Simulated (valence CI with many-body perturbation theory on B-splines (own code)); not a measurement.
## Md LXXXVIII: calculated level list

Method: configuration interaction combined with many-body perturbation theory (CI+MBPT): four valence electrons over a frozen Dirac-Fock core [Ne], radial functions for each j: 11 s, 11 p, 10 d, 8 f, 5 g, 2 h, with the one-electron correlation potential Σ1, the two-electron term Σ2, the three-electron term Σ3, Breit, model QED; selected CI, second order for the rest, scaled by the run's own slope (own B-spline code, finite nucleus).

No measured spectrum was set against this ion. As an estimate, large intervals hold to a few tenths of a per cent, small ones and those within an open d or f shell to about a per cent. Among the levels kept, up to 630 cm⁻¹ of a level comes from second order outside the variational space, and about a tenth of that is noise between levels of different J, which matters for small intervals.

Levels 1 to 45 of 165, with energies above the lowest level, (3s^2 3p1/2^2) J=0. "Leading %" is the weight of the configuration and term that name the level; weights of strongly mixed levels are sums over their largest components and can fall short. In the jj column 3d3/2^4 stands for four electrons in 3d with j = 3/2.

```csv
No.,Configuration,Term,J,E (eV),Leading %,Second component,Leading jj
1,3s2 3p2,3P,0,0.0,67,33 % 3s2 3p2 1S,3s^2 3p1/2^2 (100 %)
2,3s2 3p2,3P,1,1678.7,100,,3s^2 3p1/2 3p3/2 (100 %)
3,3s2 3p2,1D,2,1690.9,66,34 % 3s2 3p2 3P,3s^2 3p1/2 3p3/2 (100 %)
4,3s 3p3,3P°,2,1967.0,48,23 % 3s 3p3 5S°,3s 3p1/2^2 3p3/2 (97 %)
5,3s 3p3,1P°,1,1998.8,22,21 % 3s 3p3 3D°,3s 3p1/2^2 3p3/2 (69 %)
6,3s2 3p 3d,3F°,2,2005.6,73,19 % 3s2 3p 3d 1D°,3s^2 3p1/2 3d3/2 (97 %)
7,3s2 3p 3d,3D°,1,2085.2,35,22 % 3s2 3p 3d 1P°,3s^2 3p1/2 3d3/2 (69 %)
8,3s 3p2 3d,3D,1,2301.4,48,34 % 3s 3p2 3d 5F,3s 3p1/2^2 3d3/2 (100 %)
9,3s 3p2 3d,3D,2,2313.3,30,15 % 3s 3p2 3d 3F,3s 3p1/2^2 3d3/2 (100 %)
10,3s2 3p 3d,3P°,2,2376.2,47,35 % 3s2 3p 3d 3D°,3s^2 3p1/2 3d5/2 (99 %)
11,3s2 3p 3d,3F°,3,2380.1,47,31 % 3s2 3p 3d 1F°,3s^2 3p1/2 3d5/2 (100 %)
12,3s 3p2 3d,3D,3,2665.3,39,16 % 3s 3p2 3d 5D,3s 3p1/2^2 3d5/2 (100 %)
13,3s 3p2 3d,3D,2,2687.5,26,24 % 3s 3p2 3d 3F,3s 3p1/2^2 3d5/2 (100 %)
14,3s2 3p2,3P,2,3382.8,66,34 % 3s2 3p2 1D,3s^2 3p3/2^2 (99 %)
15,3s2 3p2,1S,0,3412.9,66,32 % 3s2 3p2 3P,3s^2 3p3/2^2 (99 %)
16,3s 3p3,3D°,2,3627.0,50,44 % 3s 3p3 5S°,3s 3p1/2 3p3/2^2 (94 %)
17,3s 3p3,3D°,3,3656.9,95,,3s 3p1/2 3p3/2^2 (95 %)
18,3s 3p3,3P°,0,3667.7,77,23 % 3s2 3p 3d 3P°,3s 3p1/2 3p3/2^2 (77 %)
19,3s 3p3,1D°,2,3685.7,45,20 % 3s2 3p 3d 3D°,3s 3p1/2 3p3/2^2 (58 %)
20,3s 3p3,3P°,1,3690.8,23,19 % 3s2 3p 3d 3P°,3s 3p1/2 3p3/2^2 (67 %)
21,3s 3p3,3P°,1,3714.3,35,26 % 3s 3p3 3S°,3s 3p1/2 3p3/2^2 (99 %)
22,3s2 3p 3d,3F°,3,3741.9,49,38 % 3s2 3p 3d 1F°,3s^2 3p3/2 3d3/2 (95 %)
23,3s2 3p 3d,3P°,0,3759.9,76,23 % 3s 3p3 3P°,3s^2 3p3/2 3d3/2 (76 %)
24,3s2 3p 3d,3P°,1,3760.2,36,27 % 3s2 3p 3d 3D°,3s^2 3p3/2 3d3/2 (67 %)
25,3s 3p3,1D°,2,3763.3,32,29 % 3s2 3p 3d 3D°,3s^2 3p3/2 3d3/2 (53 %)
26,3s 3p2 3d,5F,2,3938.0,36,15 % 3s 3p2 3d 3F,3s 3p1/2 3p3/2 3d3/2 (88 %)
27,3s 3p2 3d,5D,0,3945.0,77,14 % 3s 3p2 3d 3P,3s 3p1/2 3p3/2 3d3/2 (97 %)
28,3s 3p2 3d,5D,1,3948.0,48,24 % 3s 3p2 3d 5F,3s 3p1/2 3p3/2 3d3/2 (100 %)
29,3s 3p2 3d,5F,3,3956.7,39,36 % 3s 3p2 3d 3F,3s 3p1/2 3p3/2 3d3/2 (99 %)
30,3s 3p2 3d,3G,4,3983.0,33,22 % 3s 3p2 3d 1G,3s 3p1/2 3p3/2 3d3/2 (99 %)
31,3p4,3P,2,3983.9,33,16 % 3p4 1D,3p1/2^2 3p3/2^2 (49 %)
32,3s 3p2 3d,3F,2,4000.7,49,12 % 3s2 3d2 3F,3s 3p1/2 3p3/2 3d3/2 (82 %)
33,3p4,1S,0,4007.9,37,19 % 3p4 3P,3p1/2^2 3p3/2^2 (56 %)
34,3s 3p2 3d,3D,3,4016.3,27,22 % 3s 3p2 3d 1F,3s 3p1/2 3p3/2 3d3/2 (99 %)
35,3s 3p2 3d,3P,1,4024.1,25,18 % 3s 3p2 3d 5P,3s 3p1/2 3p3/2 3d3/2 (99 %)
36,3s 3p2 3d,3G,3,4027.3,31,19 % 3s 3p2 3d 3F,3s 3p1/2 3p3/2 3d3/2 (99 %)
37,3s 3p2 3d,3D,1,4029.2,45,14 % 3s 3p2 3d 5P,3s 3p1/2 3p3/2 3d3/2 (100 %)
38,3s 3p2 3d,3D,2,4035.7,17,12 % 3p4 3P,3s 3p1/2 3p3/2 3d3/2 (80 %)
39,3s2 3p 3d,3F°,4,4046.3,99,,3s^2 3p3/2 3d5/2 (99 %)
40,3s2 3p 3d,1D°,2,4062.7,44,43 % 3s2 3p 3d 3P°,3s^2 3p3/2 3d5/2 (99 %)
41,3s2 3d2,3F,2,4066.8,22,20 % 3s 3p2 3d 3F,3s 3p1/2 3p3/2 3d3/2 (51 %)
42,3s 3p2 3d,3D,1,4073.8,36,27 % 3s 3p2 3d 1P,3s 3p1/2 3p3/2 3d3/2 (99 %)
43,3s2 3d2,3P,0,4079.0,24,22 % 3p4 1S,3s^2 3d3/2^2 (37 %)
44,3s2 3p 3d,3D°,3,4090.4,67,30 % 3s2 3p 3d 1F°,3s^2 3p3/2 3d5/2 (98 %)
45,3s2 3p 3d,1P°,1,4107.7,61,28 % 3s2 3p 3d 3P°,3s^2 3p3/2 3d5/2 (99 %)
```

The ionisation energy to 3s2 3p 2P°_1/2 of the next ion comes out as 14566 eV (NIST: 14560 ± 250 eV (theoretical)). All 165 levels together are meant to be complete up to 6296.3 eV.

Time and hardware: the calculation behind this needed 2.1 min of wall time on one thread of Arm Neoverse V1. The host was shared with other jobs, which can slow a run.
